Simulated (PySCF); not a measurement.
Species: quadricyclane, C7H8.
Cartesian coordinates in Å at the PBE0-D3(BJ)/def2-SVP level; atoms count from 1:
```xyz
15
C7H8 angstrom
C     -1.034   -0.980   -0.180
C      0.464   -1.113   -0.064
C      1.036    0.004    0.775
C      1.156    0.052   -0.727
C      0.082    1.156   -0.777
C     -1.132    0.525   -0.138
C     -0.039    1.107    0.724
H     -1.420   -1.399   -1.123
H     -1.564   -1.457    0.662
H      0.959   -2.087   -0.055
H      1.811   -0.123    1.532
H      2.042   -0.030   -1.357
H      0.053    2.013   -1.450
H     -2.091    1.044   -0.199
H     -0.179    1.919    1.438
```

The calculation used core-valence-separated Tamm–Dancoff BHandHLYP/aug-pcX-1 (pcseg-1 on H) in PySCF, non-relativistic, gas phase, PBE0-D3(BJ)/def2-SVP geometry. The energies are unshifted.

The lowest roots of each edge with f over 0.003 (five at most, numbered afresh; weaker and dark ones are left out), with transition dipoles (au) in the frame of the coordinates:

```tsv
root	edge	E (eV)	f	μx	μy	μz
1	C	285.58	0.0133	0.0311	0.0305	0.0035
2	C	285.81	0.0106	-0.0212	0.0325	-0.0006
3	C	285.81	0.0107	-0.0322	-0.0221	-0.0035
4	C	285.82	0.0067	-0.0027	0.0001	0.0308
5	C	285.83	0.0408	0.0533	-0.0546	0.0029
```

Q: Molecules are fixed in this frame and the field points along x. What effective strengths 3 f cos²θ do the roots have (θ between field and μ)?

A: root 1 (C1): 0.020, root 2 (C2/C6): 0.009, root 3 (C2/C6): 0.022, root 4 (C3/C4/C5/C7): 0.000, root 5 (C3/C4/C5/C7): 0.060. Root 5 is the strongest. Averaged over all orientations cos²θ is 1/3, which gives f back. For degenerate partners only the sum has meaning, as the program may mix them freely.

The PySCF run behind this (15 atoms in its input) took 28 s of wall time on one thread of Intel Xeon Platinum 8488C, with a peak memory of 1.1 GiB. The host was shared with other jobs, which can slow a run.
